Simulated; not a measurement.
`CNC[SiH2]Cl` + NH₃ → `CNCN` + `[SiH3]Cl`  (substitution at a C–Si bond)

Program: an electronic-structure code. Geometries: PBE0-D4/def2-TZVP. ΔE: electronic, gas phase. CCSD(T)/CBS is the MP2 limit (def2-TZVPP, def2-QZVPP) plus CCSD(T) − MP2 in def2-TZVPP, frozen cores. This one scheme is used for every species. DFT in def2-TZVPP. B3LYP here is the variant with VWN-RPA as its local correlation; programs differ in this. Each species was taken in one conformer, which may not be the lowest.

```json
{"level": "r2SCAN-D4", "ΔE (kJ/mol)": "47.1"}
{"level": "ωB97X-V", "ΔE (kJ/mol)": "43.2"}
{"level": "PBE", "ΔE (kJ/mol)": "41.9"}
{"level": "r2SCAN", "ΔE (kJ/mol)": "45.4"}
{"level": "B3LYP", "ΔE (kJ/mol)": "37.8"}
{"level": "HF/def2-TZVPP", "ΔE (kJ/mol)": "29.9"}
{"level": "SCS-MP2/def2-QZVPP", "ΔE (kJ/mol)": "46.2"}
{"level": "CCSD/CBS(def2)", "ΔE (kJ/mol)": "47.4"}
```

What does CCSD(T)/CBS give? (An estimate is asked.)

The calculation gave: +49.1 kJ/mol. The listed levels differ from it by -2.0, -5.9, -7.2, -3.7, -11.3, -19.2, -2.9, -1.7 kJ/mol.

Largest T1 diagnostic among the species: 0.009.

In def2-TZVPP, CCSD(T) changes the Hartree–Fock value by +15.0 kJ/mol (the triples alone add +1.7 kJ/mol) and MP2 changes it by +19.6 kJ/mol. The D4 term adds +8.8 kJ/mol with B3LYP and +5.2 kJ/mol with PBE0; it sums over pairs of atoms, weighted by their polarisabilities, and B3LYP, whose exchange is more repulsive, gets the larger term.

CCSD(T)/CBS has its own doubt, a few kJ/mol and more with outer-core shells, so smaller differences from it don't rank the levels.

Wall times of runs on species here (4 to 13 atoms): PBE0-D4/def2-TZVPP single point (4 runs), 0.46 to 4.3 s each on 2 to 4 threads; wB97X-V/def2-TZVPP single point (4 runs), 1.9 to 11 s each on 2 to 4 threads; CCSD(T)/def2-QZVPP single point (2 runs), 10 to 24 s each on 2 threads; CCSD(T)/def2-TZVPP single point (4 runs), 1.6 s to 8.4 min each on 2 to 4 threads. They ran on AMD EPYC 7R13 or Arm Neoverse V1 (where recorded). Some hosts were shared, and the program was a development build.
